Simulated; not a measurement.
Consider the substitution at a C–O bond: `COC(=O)O` + `O[SiH](Br)O[SiH3]` → `CO[SiH](Br)O[SiH3]` + `O=C(O)O`.

Gas-phase electronic energies from the program, PBE0-D4/def2-TZVP geometries. CCSD(T)/CBS adds triple-zeta CCSD(T) − MP2 to the extrapolated MP2 energy (def2 sets, frozen cores). DFT in def2-TZVPP. For Br outer-core shells are correlated without core-valence functions, which leaves a few kJ/mol of doubt a bond. Scalar relativity is left out up to krypton. Each species was taken in one conformer, which may not be the lowest.

`COC(=O)O`:

Z-matrix (Å, degrees):
```
C
O 1 1.424
H 1 1.091 2 110.6
H 1 1.087 2 105.6 3 119.5
H 1 1.091 2 110.6 3 -120.9
C 2 1.324 1 114.6 3 60.3
O 6 1.335 2 108.5 1 -180.0
O 6 1.201 2 126.4 1 0.0
H 7 0.964 6 106.1 2 180.0
```

`O[SiH](Br)O[SiH3]`:

```xyz
10

O    -1.146   -0.821    2.037
Si   -1.219   -0.221    0.531
Br   -1.427    1.996    0.609
O     0.105   -0.553   -0.334
Si    1.375    0.077   -1.168
H    -0.545   -0.425    2.671
H    -2.409   -0.804   -0.101
H     2.263    0.827   -0.245
H     0.887    0.983   -2.236
H     2.116   -1.059   -1.765
```

`CO[SiH](Br)O[SiH3]`:

Cartesian coordinates in Å:
```
C 0.515 1.007 -2.262
O 0.618 0.323 -1.031
Si -0.501 -0.658 -0.391
Br -2.438 0.432 -0.258
O -0.012 -1.090 1.079
Si 0.210 -0.545 2.617
H 1.438 1.567 -2.411
H -0.327 1.705 -2.253
H 0.389 0.309 -3.096
H -0.731 -1.861 -1.211
H 0.430 0.922 2.618
H -0.988 -0.873 3.427
H 1.397 -1.237 3.172
```

`O=C(O)O`:

```xyz
6

O    -0.409   -1.160    0.473
C    -0.036   -0.103    0.042
O     0.493    0.098   -1.162
O    -0.085    1.058    0.690
H     0.511   -0.763   -1.597
H    -0.473    0.870    1.553
```

| level | ΔE (kJ/mol) |
| --- | --- |
| B2PLYP | 12.0 |
| PBE | 11.4 |
| r2SCAN | 12.2 |
| PBE0 | 11.1 |
| MP2/def2-TZVPP | 12.2 |
| SCS-MP2/def2-TZVPP | 11.7 |
| CCSD(T)/def2-TZVPP | 11.9 |
| HF/def2-QZVPP | 9.5 |

Question: What does CCSD(T)/CBS give? (Estimate.)

Answer: Computed: +12.4 kJ/mol. The listed levels differ from it by -0.4, -1.0, -0.2, -1.3, -0.2, -0.7, -0.5, -2.9 kJ/mol.

Largest T1 diagnostic among the species: 0.014.

CCSD(T)/CBS has its own doubt, a few kJ/mol and more with outer-core shells, so smaller differences from it don't rank the levels.

Wall times of runs on species here (6 to 13 atoms): PBE0-D4/def2-TZVPP single point (4 runs), 1.2 to 7 s each on 2 to 4 threads, plus one NVIDIA H100 GPU for one of the runs; MP2/def2-QZVPP single point (4 runs), 8 to 24 s each on 2 to 4 threads, plus one NVIDIA H100 GPU for one of the runs; PBE0-D4/def2-TZVP relaxation (4 runs), 9 s to 4.5 min each on 2 to 4 threads, plus one NVIDIA H100 GPU for one of the runs; PBE0-D4/def2-TZVP vibrational analysis (3 runs), 41 s to 3 min each on 2 to 4 threads. They ran on various AMD EPYC and Arm Neoverse processors. The hosts and some GPUs were shared, so the times are rough. The program was a development build.
